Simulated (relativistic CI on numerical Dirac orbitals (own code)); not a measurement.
One change at a time: Mt XC

Base calculation: Dirac-Coulomb-Breit CI, separate exchange-only KLI orbitals for each configuration, a model potential for QED, unscaled Slater integrals.

CI space (outside the closed core [Ne]): 3s2 3p6 3d2, 3s2 3p5 3d3, 3s 3p6 3d3, 3s2 3p6 3d 4s, 3s2 3p6 3d 4p, 3s2 3p6 3d 4d, 3s2 3p5 3d2 4s, 3s2 3p6 3d 4f, 3s2 3p6 4s2, 3s2 3p5 3d2 4p, 3s2 3p6 4s 4p, 3s2 3p5 3d2 4d, 3s2 3p5 3d2 4f, 3s2 3p6 3d 5s, 3s 3p6 3d2 4s, 3s2 3p6 3d 5p, 3s2 3p6 4p 4d, 3s2 3p6 3d 5d, 3s2 3p6 3d 5f, 3s2 3p6 3d 5g, 3s 3p6 3d2 4p, 3p6 3d4, 3p5 3d5, 3p5 3d4 4s, 3s2 3p6 4s 4d, 3s2 3p5 4s2 4d, 3s2 3p6 4p2, 3s2 3p5 4s 4p2, 3p6 3d3 4s, 3p5 3d3 4s2, 3s2 3p6 4d2, 3s2 3p5 4s 4d2. Double excitations out of closed p, d and f shells are left out; levels of such configurations are missing from the list, as are those of other unlisted configurations, and high levels can miss mixing partners. These lack a partner that the ground configuration has and come out too high: 3s2 3p5 3d2 4p, 3s2 3p5 3d2 4d, 3s2 3p5 3d2 4f.

The lowest level and the first level of each name with at least 55 % of one term (blank where a level has no safe partner in the second run):

| Level | Base (eV) | Shift (eV) |
| --- | --- | --- |
| 3s2 3p6 3d2 3F_2 | 0.00 | 0.00 |
| 3s2 3p6 3d2 3P_0 | 43.15 | 0.00 |
| 3s2 3p6 3d2 3F_3 | 450.49 | -0.90 |
| 3s2 3p6 3d2 1G_4 | 472.20 | -0.90 |
| 3s2 3p6 3d2 3P_1 | 478.46 | -0.90 |
| 3s2 3p6 3d2 3F_4 | 913.68 | -1.80 |
| 3s2 3p6 3d2 1S_0 | 971.11 | -1.79 |
| 3s2 3p5 3d3 3I°_7 | 1368.61 | +3.30 |

At this charge energies of transitions that change n are usually good to better than 1 %, and those within a shell (Δn = 0) to a few per cent.

Q: One thing was changed in a second run, which moved the levels as shown. Which?
A. Breit term removed
B. configuration mixing switched off
C. only the first configuration
D. QED terms removed

A: D. QED terms removed. QED shifts follow the density of s (and p1/2) electrons at the nucleus, so configurations move by their count of such electrons; where none moves, the smaller shifts of p3/2 electrons and of j = l + 1/2 against j = l − 1/2 set the pattern.

LS names give the leading component of a level, which can be under half, so a name can repeat, a term be missing and a line seem to break the LS rules.

Time and hardware: of two timed runs behind this, the shorter took 1.4 s of wall time and the longer 3.3 s, on one thread of Arm Neoverse V2. The hosts were shared, so the times are rough.
